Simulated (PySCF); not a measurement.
C₂H₉BF₂Si₂, SMILES CB(C)[SiH2][SiH](F)F (GFN2-xTB optimised geometry):

```
16

Si     1.795     0.475     0.000
F      1.429     0.140     1.536
F      1.429     2.047     0.000
Si     0.270    -0.614    -1.349
B     -1.525    -0.117    -0.707
C     -2.201     1.204    -1.231
C     -2.175    -0.921     0.481
H      3.246     0.475     0.000
H      0.607    -0.240    -2.739
H      0.623    -2.049    -1.296
H     -1.658     2.049    -0.799
H     -3.246     1.326    -0.950
H     -2.125     1.332    -2.310
H     -2.097    -2.001     0.365
H     -1.614    -0.686     1.389
H     -3.216    -0.678     0.682
```

Method: PBE0/def2-TZVP in PySCF.

Q: What are the frontier orbital energies and the dipole moment?

A: HOMO-2 -9.17 eV, HOMO-1 -8.89 eV, HOMO -8.05 eV, LUMO -2.01 eV, LUMO+1 -0.42 eV; dipole moment 2.25 D.

On the same geometry PBE/def2-TZVP (PySCF) gives HOMO-2 -7.79 eV, HOMO-1 -7.57 eV, HOMO -6.85 eV, LUMO -2.89 eV, LUMO+1 -1.28 eV; dipole moment 2.09 D.

Meta-Löwdin charges at PBE0/def2-TZVP: Si1 1.12, F2 -0.51, F3 -0.51, Si4 0.16, B5 0.09, C6 -0.46, C7 -0.46, H8 -0.11, H9 -0.07, H10 -0.07, H11 0.16, H12 0.12, H13 0.13, H14 0.13, H15 0.16, H16 0.12.
